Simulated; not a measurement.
A first, cheap relaxation of C2H3NOSe (`NC(O)=C=[Se]`).

```yaml
crystal:
  periodic: [false, false, false]
  atoms:
    - {symbol: N, position_ang: [0.585500, -0.087700, 1.223200]}
    - {symbol: C, position_ang: [0.076000, -0.202000, -0.131900]}
    - {symbol: O, position_ang: [-0.337100, -1.457300, -0.599100]}
    - {symbol: C, position_ang: [0.096100, 0.845600, -0.932200]}
    - {symbol: Se, position_ang: [-1.172500, 2.394300, -1.502500]}
    - {symbol: H, position_ang: [0.581900, -0.854500, 1.844800]}
    - {symbol: H, position_ang: [0.857900, 0.893000, 1.581400]}
    - {symbol: H, position_ang: [-0.595600, -1.588400, -1.539500]}
basis:
  gaussian: {orbitals: def2-SVP}
hamiltonian: {xc: pbe, dispersion: d4}
relax: {f_tol: 0.03, max_steps: 200}
```

```sh
$ dft run in.yaml --threads 4 --pin off --events-out ev --progress --plain --max-ram 10444MiB
```

It prints (some lines left out):

```
Functional definition: PBE
mean field -70977.25864963 eV, -2608.3661452601 hartree, gradient 1.1e-5 eV, S^2 0.000000; 1 other end points of the search recorded, 0 dependent functions left out
relax step   1: F+E_penalty+E_count = -70977.42256025 eV  Δ(F+E_penalty+E_count) = +0.000e0 eV  max|allowed force component| = 5.535e0 eV/Å  Δτ_max = 0.0000 Å  (47 SCF iters, accepted)
mean field -70978.78917720 eV, -2608.4223911107 hartree, gradient 1.5e-5 eV, S^2 0.000000; 0 other end points of the search recorded, 0 dependent functions left out
relax step   2: F+E_penalty+E_count = -70978.96125599 eV  Δ(F+E_penalty+E_count) = -1.539e0 eV  max|allowed force component| = 1.300e0 eV/Å  Δτ_max = 0.1949 Å  (39 SCF iters, accepted)
mean field -70978.93765540 eV, -2608.4278475841 hartree, gradient 2.9e-5 eV, S^2 0.000000; 0 other end points of the search recorded, 0 dependent functions left out
relax step   3: F+E_penalty+E_count = -70979.11082218 eV  Δ(F+E_penalty+E_count) = -1.496e-1 eV  max|allowed force component| = 9.417e-1 eV/Å  Δτ_max = 0.1243 Å  (32 SCF iters, accepted)
mean field -70978.97545464 eV, -2608.4292366804 hartree, gradient 2.4e-5 eV, S^2 0.000000; 0 other end points of the search recorded, 0 dependent functions left out
relax step   4: F+E_penalty+E_count = -70979.14720479 eV  Δ(F+E_penalty+E_count) = -3.638e-2 eV  max|allowed force component| = 3.593e-1 eV/Å  Δτ_max = 0.0890 Å  (34 SCF iters, accepted)
mean field -70979.02149423 eV, -2608.4309286041 hartree, gradient 1.2e-5 eV, S^2 0.000000; 0 other end points of the search recorded, 0 dependent functions left out
relax step   5: F+E_penalty+E_count = -70979.19217869 eV  Δ(F+E_penalty+E_count) = -4.497e-2 eV  max|allowed force component| = 2.176e-1 eV/Å  Δτ_max = 0.1721 Å  (38 SCF iters, accepted)
mean field -70979.01437465 eV, -2608.4306669645 hartree, gradient 2.5e-5 eV, S^2 0.000000; 0 other end points of the search recorded, 0 dependent functions left out
relax step   6: F+E_penalty+E_count = -70979.18400318 eV  Δ(F+E_penalty+E_count) = +8.176e-3 eV  max|allowed force component| = 9.003e-1 eV/Å  Δτ_max = 0.1974 Å  (38 SCF iters, rejected (line search))
mean field -70979.04396184 eV, -2608.4317542738 hartree, gradient 1.8e-5 eV, S^2 0.000000; 0 other end points of the search recorded, 0 dependent functions left out
relax step   7: F+E_penalty+E_count = -70979.21382442 eV  Δ(F+E_penalty+E_count) = -2.165e-2 eV  max|allowed force component| = 1.501e-1 eV/Å  Δτ_max = 0.0985 Å  (33 SCF iters, accepted)
mean field -70979.06152635 eV, -2608.4323997575 hartree, gradient 2.8e-5 eV, S^2 0.000000; 0 other end points of the search recorded, 0 dependent functions left out
relax step   8: F+E_penalty+E_count = -70979.23094937 eV  Δ(F+E_penalty+E_count) = -1.712e-2 eV  max|allowed force component| = 2.650e-1 eV/Å  Δτ_max = 0.0975 Å  (32 SCF iters, accepted)
mean field -70979.07879013 eV, -2608.4330341897 hartree, gradient 1.1e-5 eV, S^2 0.000000; 0 other end points of the search recorded, 0 dependent functions left out
relax step   9: F+E_penalty+E_count = -70979.24743151 eV  Δ(F+E_penalty+E_count) = -1.648e-2 eV  max|allowed force component| = 3.366e-1 eV/Å  Δτ_max = 0.1498 Å  (40 SCF iters, accepted)
mean field -70979.01376641 eV, -2608.4306446120 hartree, gradient 1.0e-5 eV, S^2 0.000000; 0 other end points of the search recorded, 0 dependent functions left out
relax step  10: F+E_penalty+E_count = -70979.18399064 eV  Δ(F+E_penalty+E_count) = +6.344e-2 eV  max|allowed force component| = 1.237e0 eV/Å  Δτ_max = 0.1999 Å  (39 SCF iters, rejected (line search))
mean field -70979.08619518 eV, -2608.4333063201 hartree, gradient 1.7e-5 eV, S^2 0.000000; 0 other end points of the search recorded, 0 dependent functions left out
relax step  11: F+E_penalty+E_count = -70979.25506273 eV  Δ(F+E_penalty+E_count) = -7.631e-3 eV  max|allowed force component| = 2.088e-1 eV/Å  Δτ_max = 0.0988 Å  (33 SCF iters, accepted)
mean field -70979.09122976 eV, -2608.4334913376 hartree, gradient 1.0e-5 eV, S^2 0.000000; 0 other end points of the search recorded, 0 dependent functions left out
relax step  12: F+E_penalty+E_count = -70979.26004554 eV  Δ(F+E_penalty+E_count) = -4.983e-3 eV  max|allowed force component| = 1.137e-1 eV/Å  Δτ_max = 0.0483 Å  (33 SCF iters, accepted)
mean field -70979.10365729 eV, -2608.4339480408 hartree, gradient 1.1e-5 eV, S^2 0.000000; 0 other end points of the search recorded, 0 dependent functions left out
relax step  13: F+E_penalty+E_count = -70979.27214929 eV  Δ(F+E_penalty+E_count) = -1.210e-2 eV  max|allowed force component| = 9.882e-1 eV/Å  Δτ_max = 0.1472 Å  (40 SCF iters, accepted)
mean field -70979.13910367 eV, -2608.4352506714 hartree, gradient 9.3e-6 eV, S^2 0.000000; 0 other end points of the search recorded, 0 dependent functions left out
relax step  14: F+E_penalty+E_count = -70979.30793438 eV  Δ(F+E_penalty+E_count) = -3.579e-2 eV  max|allowed force component| = 6.737e-1 eV/Å  Δτ_max = 0.0544 Å  (32 SCF iters, accepted)
mean field -70979.15282993 eV, -2608.4357551023 hartree, gradient 1.0e-5 eV, S^2 0.000000; 0 other end points of the search recorded, 0 dependent functions left out
relax step  15: F+E_penalty+E_count = -70979.32178251 eV  Δ(F+E_penalty+E_count) = -1.385e-2 eV  max|allowed force component| = 4.319e-1 eV/Å  Δτ_max = 0.0704 Å  (33 SCF iters, accepted)
mean field -70979.16015620 eV, -2608.4360243374 hartree, gradient 2.3e-5 eV, S^2 0.000000; 0 other end points of the search recorded, 0 dependent functions left out
relax step  16: F+E_penalty+E_count = -70979.32943959 eV  Δ(F+E_penalty+E_count) = -7.657e-3 eV  max|allowed force component| = 2.555e-1 eV/Å  Δτ_max = 0.0551 Å  (34 SCF iters, accepted)
mean field -70979.16089733 eV, -2608.4360515736 hartree, gradient 1.3e-5 eV, S^2 0.000000; 0 other end points of the search recorded, 0 dependent functions left out
relax step  17: F+E_penalty+E_count = -70979.33015036 eV  Δ(F+E_penalty+E_count) = -7.108e-4 eV  max|allowed force component| = 1.391e-1 eV/Å  Δτ_max = 0.0347 Å  (33 SCF iters, accepted)
mean field -70979.16266111 eV, -2608.4361163912 hartree, gradient 1.1e-5 eV, S^2 0.000000; 0 other end points of the search recorded, 0 dependent functions left out
relax step  18: F+E_penalty+E_count = -70979.33187846 eV  Δ(F+E_penalty+E_count) = -1.728e-3 eV  max|allowed force component| = 1.862e-2 eV/Å  Δτ_max = 0.0169 Å  (33 SCF iters, accepted)
mean field -70979.16266111 eV, -2608.4361163912 hartree, gradient 1.8e-5 eV, S^2 0.000000; 2 other end points of the search recorded, 0 dependent functions left out
Total energy: -70979.33190765 eV, -2608.4423360869 hartree
Atom 0 at     0.402383    -0.192631     1.255275 Å, force     0.009268     0.011273     0.010380 eV/Å
Atom 1 at    -0.117557    -0.227495    -0.044365 Å, force    -0.005778     0.000891    -0.009380 eV/Å
Atom 2 at    -0.463954    -1.498916    -0.437865 Å, force     0.012198     0.018561     0.007365 eV/Å
Atom 3 at    -0.267115     0.870003    -0.798522 Å, force     0.001535    -0.002829    -0.000927 eV/Å
Atom 4 at    -0.561253     2.338384    -1.655142 Å, force    -0.002601    -0.007160     0.005889 eV/Å
Atom 5 at     1.344602    -0.597784     1.341473 Å, force    -0.014412    -0.005863     0.000964 eV/Å
Atom 6 at     0.362443     0.733741     1.686988 Å, force     0.000043    -0.016728    -0.018620 eV/Å
Atom 7 at    -0.607349    -1.482302    -1.403641 Å, force    -0.000253     0.001855     0.004328 eV/Å
Dipole moment:     0.276889    -0.078085     0.082012 e Å
```

Hardware: 4 threads of an Intel Xeon Platinum 8488C on a shared host. Wall time 14 s, peak host memory 0.18 GiB.
